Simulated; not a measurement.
Effect of the nuclear size on the protactinium ion Pa6+, [Hg] 6p5. All-electron calculation, Dirac Kohn-Sham, relativistic LDA (MacDonald-Vosko exchange, VWN5 correlation), spin-unpolarised, spherical densities, finite nucleus; open shells are shared between the two j in proportion to 2j + 1; Fermi nuclear charge, rms radius 5.6995 fm. Program: a radial shooting solver on a logarithmic mesh with Libxc functionals. The rms radius is varied about that value; shifts are against it.

| rms radius (fm) | total energy shift (eV) | density at nucleus (e/bohr^3) | 1s1/2 shift (meV) | 2s1/2 shift (meV) | 5p1/2 shift (meV) | 6s1/2 shift (meV) | 6p1/2 shift (meV) | 6p3/2 shift (meV) | 7s1/2 (empty) shift (meV) |
|---|---|---|---|---|---|---|---|---|---|
| 4.571 | -116 | 6.35e+06 | -44900 | -7480 | -2.44 | -25.5 | 0.238 | 2.54 | -7.80 |
| 5.4031 | -31.7 | 5.791e+06 | -12200 | -2040 | -0.673 | -6.93 | 0.063 | 0.692 | -2.12 |
| 5.6995 | 0 | 5.623e+06 | 0.000 | 0.000 | 0.000 | 0.000 | 0.000 | 0.000 | 0.000 |
| 6.241 | 59.8 | 5.348e+06 | 23100 | 3840 | 1.29 | 13.1 | -0.117 | -1.31 | 4.01 |
| 7.0446 | 153 | 5.002e+06 | 59000 | 9820 | 3.32 | 33.5 | -0.291 | -3.34 | 10.2 |

Slopes of the eigenvalues against <r^2> in GHz/fm^2, as finite differences over the two radii next to the reference (eigenvalue slopes, not the field-shift constants of lines): 1s1/2 875000, 2s1/2 146000, 5p1/2 48.5, 6s1/2 496, 6p1/2 -4.46, 6p3/2 -49.5, 7s1/2 (empty) 152.

Timing: 5 timed runs behind this took 0.18 s of wall time each, on one thread (processor not recorded).
